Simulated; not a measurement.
Results of a calculation; reference values are marked as such.
Ra, 88 electrons, occupied as [Hg] 7s2 6p(up 3, down 3). Level of theory: scalar-relativistic Kohn-Sham, PBE, spin-polarised, spherical densities, finite nucleus; Fermi nuclear charge, rms radius 5.7211 fm (a radial shooting solver on a logarithmic mesh with Libxc functionals).

Unscreened Slater integrals over Kohn-Sham orbitals (hartree). They are taken over the spin-up orbitals.

\begin{tabular}{lr}
integral & value \\ \hline
F0(7s,7s) & 0.19030 \\
F0(7s,6p) & 0.23541 \\
G1(7s,6p) & 0.022103 \\
F0(7s,6s) & 0.24052 \\
G0(7s,6s) & 0.0087542 \\
F0(7s,5d) & 0.24859 \\
G2(7s,5d) & 0.0077159 \\
F0(6p,6p) & 0.43008 \\
F2(6p,6p) & 0.23415 \\
F0(6p,6s) & 0.47264 \\
G1(6p,6s) & 0.29348 \\
F0(6p,5d) & 0.52791 \\
F2(6p,5d) & 0.17186 \\
G1(6p,5d) & 0.054508 \\
G3(6p,5d) & 0.050370 \\
F0(6s,6s) & 0.53693 \\
F0(6s,5d) & 0.63364 \\
G2(6s,5d) & 0.11532 \\
F0(5d,5d) & 0.90372 \\
F2(5d,5d) & 0.47872 \\
F4(5d,5d) & 0.32446 \\
\end{tabular}

Cost: the run behind this took 0.54 s on one thread (processor not recorded).
